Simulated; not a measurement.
Reactions of `[CH3][AlH][SH]`.

Calculated with an electronic-structure code (gas phase, PBE0-D4/def2-TZVP geometries, no zero-point term in ΔE). CCSD(T)/CBS is the MP2 limit (def2-TZVPP, def2-QZVPP) plus CCSD(T) − MP2 in def2-TZVPP, frozen cores. Small cases extrapolate CCSD(T) itself. Functionals use def2-TZVPP. Elements past krypton have def2 core potentials. For Br, Ge, Te outer-core shells are correlated without core-valence functions, which leaves a few kJ/mol of doubt a bond. Scalar relativity is left out up to krypton. Each species was taken in one conformer, which may not be the lowest. Close contacts that the SMILES don't draw, and that count in the energies: Br···Al 2.72 Å in `[OH][AlH][CH2]Br`.

```csv
reaction,MP2/CBS(def2) (kcal/mol),r2SCAN-D4 (kcal/mol),ωB97X-V (kcal/mol),PBE-D4 (kcal/mol)
`[CH3][AlH][SH]` + `O=CNCF` → `FC[NH][AlH][SH]` + acetaldehyde,-9.3,-6.5,-7.9,-5.5
`[CH3][AlH][SH]` + `[SiH3][TeH]` → `[CH3][AlH][Te][SiH3]` + H₂S,-4.1,-1.4,-1.2,-2.0
`[CH3][AlH][SH]` + `O[SiH2]O[SiH](O)O` → `CO[SiH2]O[SiH](O)O` + `[AlH2][SH]`,26.1,24.6,22.4,23.8
`[CH3][AlH][SH]` + `C#COC[SiH3]` → `C#CO[CH2][AlH][CH3]` + `[SiH3]S`,7.5,6.1,7.2,6.3
`[CH3][AlH][SH]` + `[SiH3][SiH2][S][GeH3]` → `[CH3][AlH][S][GeH3]` + `[SiH3][SiH2]S`,0.8,0.8,0.6,1.1
`[CH3][AlH][SH]` + `[CH3][GeH3]` → `[CH3][AlH][CH2][GeH3]` + H₂S,27.9,28.6,27.8,27.7
`[CH3][AlH][SH]` + `[OH][AlH][CH2]Br` → `[OH][AlH][SH]` + `[CH3][AlH][CH2]Br`,3.7,5.0,3.7,4.7
`[CH3][AlH][SH]` + `[AlH2][NH][SiH2]O[SiH3]` → `[CH3][AlH][NH][AlH2]` + `[SiH3]O[SiH2]S`,6.8,6.7,6.9,5.9
`[CH3][AlH][SH]` + `C#N` → `[CH3][AlH][C]#N` + H₂S,11.6,11.7,10.5,12.1
```

Task: Give the CCSD(T)/CBS values in the same order. (Best estimate.)

Result: the program gave: -9.7, -2.7, 24.3, 7.7, 0.7, 27.3, 3.9, 7.1, 11.3 kcal/mol.

Largest T1 diagnostic: 0.014, for `O=CNCF`.

Extrapolated directly: `[CH3][AlH][SH]` + `C#N` → `[CH3][AlH][C]#N` + H₂S.

Wall times of runs on species here (3 to 15 atoms): PBE-D4/def2-TZVPP single point (26 runs), 0.2 to 16 s each on 2 to 4 threads, plus one NVIDIA H100 GPU for 2 of the runs; PBE0-D4/def2-TZVP vibrational analysis (17 runs), 2.9 s to 3.6 min each on 2 to 4 threads. They ran on various AMD EPYC, Arm Neoverse and Intel Xeon processors (where recorded). Some hosts and some GPUs were shared with other jobs. The program was a development build.
